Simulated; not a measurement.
The numbers below are computed, except where a source is named.
Species: Pa59+. Configuration: [Ar] 3d10 4s2 4p2.

Level of theory: scalar-relativistic Kohn-Sham, LDA (Slater exchange, Perdew-Zunger correlation), spin-unpolarised, spherical densities, point nucleus (a radial shooting solver on a logarithmic mesh with Libxc functionals).

Energy parts (eV):
| part | energy |
|---|---|
| total | -661600.81 |
| kinetic | 787739.56 |
| electron-nucleus | -1550525.92 |
| Hartree | 109622.52 |
| exchange-correlation | -8436.96 |

Orbitals (lengths in bohr, moments of r in powers of bohr; r(max) is where P^2 peaks):
orbital	occ.	eigenvalue (eV)	r(max)	<r^2>	<r>	<r^4>
1s	2	-116490.0	0.008280	0.0002697	0.01386	2.071e-07
2s	2	-24505.19	0.04907	0.004023	0.05815	0.00002830
2p	6	-21011.82	0.04180	0.003574	0.05401	0.00002543
3s	2	-8588.850	0.1377	0.02499	0.1478	0.0009317
3p	6	-7606.156	0.1398	0.02637	0.1509	0.001072
3d	10	-6779.957	0.1136	0.02159	0.1363	0.0007918
4s	2	-4206.322	0.2895	0.09595	0.2920	0.01273
4p	2	-3836.069	0.3024	0.1046	0.3038	0.01531

The highest occupied level is 4p at -3836.1 eV. Summed over all electrons, <r^2> = 0.8552 bohr^2, which gives a Langevin (diamagnetic) susceptibility term of -0.677 x 10^-6 cm^3/mol.

Run time: the run behind this needed 0.12 s of wall time on one thread (processor not recorded).
